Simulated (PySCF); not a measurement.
Magnetic shielding above rings: a mixed set.

Definitions: NICS(0) = −σiso at the ring centroid; NICS(1) = −σiso and NICS(1)zz = −σzz at ±1 Å along the ring normal z. Level: GIAO PBE0/pcSseg-1 (PySCF, non-relativistic, gas phase) on the GFN2-xTB geometries, one conformer each. Atom numbers follow the mapped SMILES.

Question: Order these rings by mean NICS(1)zz, lowest (most negative) first (ppm).
A. ring C4–C5–C6–C7–C8–C9–O10 in `[F:1][CH:2]([F:3])[C@@H:4]1[CH2:5][CH2:6][CH2:7][CH2:8][CH2:9][O:10]1`
B. ring C3–N4–N5–C6–C9 in `[CH2:1]=[CH:2][c:3]1[nH:4][n:5][c:6]([S:7][SiH3:8])[c:9]1[NH2:10]`
C. ring C6–C7–C8 in `[CH2:1]=[CH:2][CH2:3][CH2:4][CH2:5][C:6]1=[CH:7][CH2:8]1`
D. ring C4–C5–C6–C7–S11 in `[CH3:1][C:2](=[O:3])[c:4]1[cH:5][cH:6][c:7]([C:8](=[O:9])[F:10])[s:11]1`
E. ring C2–C3–C4 in `[CH:1](=[C:2]1[CH2:3][CH2:4]1)[CH:5]1[CH2:6][CH2:7][CH2:8]1`
F. ring C3–C4–Si5–C7–C8–O9 in `[F:1][CH2:2][C:3]1=[CH:4][Si@@H:5]([F:6])[CH:7]=[CH:8][O:9]1`
G. ring C3–C4–C5–C6–C8 in `[CH3:1][CH2:2][C@H:3]1[CH:4]=[CH:5][C:6]([CH3:7])=[CH:8]1`

Answer: D (-24.0), B (-22.6), E (-19.1), C (-15.3), G (-9.5), F (-2.8), A (2.6).

| SMILES | ring | NICS(0) | NICS(1) | NICS(1)zz | HOMA | rms pucker (Å) | ring atoms with four or more neighbours |
| --- | --- | --- | --- | --- | --- | --- | --- |
| CC(=O)c1ccc(C(=O)F)s1 | 5-membered ring with S; formal bonds all aromatic | -11.6 | -11.1 | -24.0 | 0.90 | 0.00 | 0 |
| C=Cc1[nH]nc(S[SiH3])c1N | 5-membered ring with 2 N; formal bonds all aromatic | -11.7 | -9.9 | -22.6 | 0.93 | 0.00 | 0 |
| C(=C1CC1)C1CCC1 | 3-membered carbocycle; formal bonds all single | -31.9 | -7.7 | -19.1 | – | 0.00 | 2 |
| C=CCCCC1=CC1 | 3-membered carbocycle; formal bonds 1 double, 2 single | -30.4 | -7.3 | -15.3 | – | 0.00 | 1 |
| CC[C@H]1C=CC(C)=C1 | 5-membered carbocycle; formal bonds 2 double, 3 single | -2.4 | -5.3 | -9.5 | – | 0.00 | 1 |
| FCC1=C[Si@@H](F)C=CO1 | 6-membered ring with O and Si; formal bonds 2 double, 4 single | -0.9 | -2.9 | -2.8 | – | 0.02 | 1 |
| FC(F)[C@@H]1CCCCCO1 | 7-membered ring with O; formal bonds all single | -2.9 | -2.2 | 2.6 | – | 0.32 | 6 |

NICS(0) gives another order. The isotropic NICS(1) gives the same order. HOMA uses Krygowski's 1993 parameters; it is left out where a ring has a four-coordinate atom, a triple bond, no multiple bond or a kind of bond without parameters. NICS(1) and NICS(1)zz are means over the two faces.

Timing: 7 timed runs behind this (PBE0/pcSseg-1 NMR shielding; inputs of 15 to 22 atoms) needed 17 s to 2.6 min of wall time each (median 39 s), on one thread of various AMD EPYC, Arm Neoverse and Intel Xeon processors (where recorded). Some hosts were shared, so the times are rough.
